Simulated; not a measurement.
Mt, 109 electrons, occupied as [Hg] 5f14 6p5.75 6d7 7s2 7d0.25 (fractional occupations, a model configuration).

Method: scalar-relativistic Kohn-Sham, LDA (Slater exchange, Perdew-Wang correlation), spin-polarised, spherical densities, finite nucleus; open shells are filled with parallel spins first (spin-orbit coupling, left out, can overturn this in heavy ions); Fermi nuclear charge, rms radius 6.02 fm (estimated from 0.836 A^(1/3) + 0.57 fm); computed with a radial shooting solver on a logarithmic mesh with Libxc functionals.

Energy parts (hartree):
total: -43568.3517
kinetic: 56325.0016
electron-nucleus: -114928.7369
Hartree: 15662.7256
exchange-correlation: -627.3421

Orbitals (lengths in bohr, moments of r in powers of bohr):
| orbital | occ. | eigenvalue (hartree) | <r^2> | <r> | <r^4> | <1/r> |
|---|---|---|---|---|---|---|
| 1s up | 1 | -6554.063 | 0.0001550 | 0.01034 | 7.420e-08 | 174.3 |
| 1s down | 1 | -6554.062 | 0.0001550 | 0.01034 | 7.420e-08 | 174.3 |
| 2s up | 1 | -1316.383 | 0.002262 | 0.04338 | 9.207e-06 | 41.18 |
| 2s down | 1 | -1316.380 | 0.002262 | 0.04338 | 9.207e-06 | 41.18 |
| 2p up | 3 | -1008.841 | 0.002287 | 0.04307 | 0.00001058 | 30.21 |
| 2p down | 3 | -1008.837 | 0.002287 | 0.04307 | 0.00001058 | 30.21 |
| 3s up | 1 | -349.9686 | 0.01466 | 0.1129 | 0.0003264 | 14.78 |
| 3s down | 1 | -349.9666 | 0.01466 | 0.1129 | 0.0003264 | 14.78 |
| 3p up | 3 | -267.5654 | 0.01722 | 0.1217 | 0.0004644 | 11.80 |
| 3p down | 3 | -267.5634 | 0.01722 | 0.1217 | 0.0004644 | 11.80 |
| 3d up | 5 | -214.4365 | 0.01464 | 0.1120 | 0.0003717 | 10.68 |
| 3d down | 5 | -214.4337 | 0.01464 | 0.1120 | 0.0003717 | 10.68 |
| 4s up | 1 | -98.23437 | 0.06564 | 0.2411 | 0.006137 | 6.476 |
| 4s down | 1 | -98.23101 | 0.06564 | 0.2411 | 0.006136 | 6.476 |
| 4p up | 3 | -71.53207 | 0.08182 | 0.2685 | 0.009668 | 5.343 |
| 4p down | 3 | -71.52875 | 0.08182 | 0.2685 | 0.009668 | 5.343 |
| 4d up | 5 | -51.31314 | 0.08822 | 0.2772 | 0.01177 | 4.791 |
| 4d down | 5 | -51.30941 | 0.08821 | 0.2772 | 0.01176 | 4.791 |
| 4f up | 7 | -32.09117 | 0.08043 | 0.2640 | 0.01093 | 4.439 |
| 4f down | 7 | -32.08764 | 0.08043 | 0.2640 | 0.01093 | 4.439 |
| 5s up | 1 | -24.69343 | 0.2558 | 0.4783 | 0.09083 | 3.060 |
| 5s down | 1 | -24.68635 | 0.2558 | 0.4783 | 0.09082 | 3.060 |
| 5p up | 3 | -15.85466 | 0.3404 | 0.5507 | 0.1634 | 2.525 |
| 5p down | 3 | -15.84778 | 0.3403 | 0.5507 | 0.1633 | 2.526 |
| 5d up | 5 | -8.59500 | 0.4430 | 0.6252 | 0.2892 | 2.146 |
| 5d down | 5 | -8.58696 | 0.4425 | 0.6249 | 0.2883 | 2.147 |
| 6s up | 1 | -4.24071 | 1.113 | 0.9992 | 1.747 | 1.358 |
| 6s down | 1 | -4.20893 | 1.106 | 0.9963 | 1.726 | 1.363 |
| 6p up | 3 | -1.98391 | 1.774 | 1.257 | 4.626 | 1.041 |
| 5f up | 7 | -1.94655 | 0.7064 | 0.7763 | 0.8716 | 1.679 |
| 6p down | 2.75 | -1.93323 | 1.762 | 1.253 | 4.579 | 1.046 |
| 5f down | 7 | -1.93049 | 0.7005 | 0.7734 | 0.8532 | 1.683 |
| 7s up | 1 | -0.38668 | 7.649 | 2.602 | 90.43 | 0.4868 |
| 7s down | 1 | -0.34677 | 8.102 | 2.674 | 103.2 | 0.4731 |
| 6d up | 5 | -0.32551 | 4.332 | 1.923 | 34.10 | 0.6728 |
| 6d down | 2 | -0.26986 | 4.583 | 1.967 | 39.97 | 0.6627 |
| 7d up | 0.25 | -0.01059 | 578.1 | 23.05 | 452500 | 0.04805 |
| 7d down | 0 | -0.00941 | 602.2 | 23.50 | 493700 | 0.04719 |

The highest occupied level is 7d up at -0.288 eV. Summed over all electrons, <r^2> = 223.2 bohr^2, which gives a Langevin (diamagnetic) susceptibility term of -177 x 10^-6 cm^3/mol. The density falls to 0.001 e/bohr^3 at r = 4.44 bohr. Spin moment in Bohr magnetons: 3.5.

The calculation behind this needed 0.47 s of wall time on one thread (processor not recorded).
